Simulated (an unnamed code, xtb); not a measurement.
# Ligand exchange: SnH3Cl + NaNH2 → SnH3(NH2) + NaCl

Species: SnH3Cl `[Cl][SnH3]`, singlet; NaNH2 `[NH2][Na]`, singlet; SnH3(NH2), singlet; NaCl, singlet. The partners trade Cl for NH2: Sn–Cl and Na–NH2 bonds give way to Sn–NH2 and Na–Cl.

Shapes, held fixed at every level: PBE0-D4/def2-TZVP. Programs: unnamed code, xtb 6.7.1. The zero-point and thermal change to 298 K, harmonic and unscaled (PBE0-D4/def2-TZVP), is +5.6 kJ/mol.

(1) Estimate ΔH(298 K) of this reaction.

## Answers

(1) The highest level, CCSD(T)/def2-TZVPP, gives ΔH(298 K) = -120.0 kJ/mol; the levels span -183.4 to -112.3. GFN1-xTB strays far from the other rows. The column of differences is taken from that level and isn't an error. No measured value is set beside it here. For atoms past krypton def2 sets carry core potentials with scalar relativity. Outer-core shells of Na, Sn are correlated, in sets that cover them unevenly. Core time is wall time times threads, on shared x86 and Arm servers, and rough.

| level | kind | ΔH(298 K) (kJ/mol) | less CCSD(T)/def2-TZVPP | core time (sum over the molecules) |
| --- | --- | --- | --- | --- |
| GFN1-xTB | semi-empirical | -183.4 | -63.4 | – |
| r2SCAN-D4/def2-TZVPP | meta-GGA | -116.9 | +3.1 | 15 s |
| B3LYP-D4/def2-TZVPP | global hybrid | -112.3 | +7.7 | 11 s |
| BHLYP-D4/def2-TZVPP | global hybrid | -121.7 | -1.7 | 8.4 s |
| r2SCAN0-D4/def2-TZVPP | global hybrid | -122.2 | -2.2 | 14 s |
| B2PLYP/def2-TZVPP | double hybrid | -115.1 | +4.9 | 15 s |
| MP2/def2-SVP | perturbation theory | -124.6 | -4.6 | – |
| CCSD/def2-TZVPP | coupled cluster or CI | -122.2 | -2.2 | – |
| CCSD(T)/def2-TZVPP | coupled cluster or CI | -120.0 | 0.0 | 78 s |

Cost: PBE0-D4/def2-TZVP vibrational analysis in the unnamed code (4 runs, 2 to 7 atoms), 4.3 to 56 s each on 2 threads. Some hosts were shared, and the unnamed code was a development build.
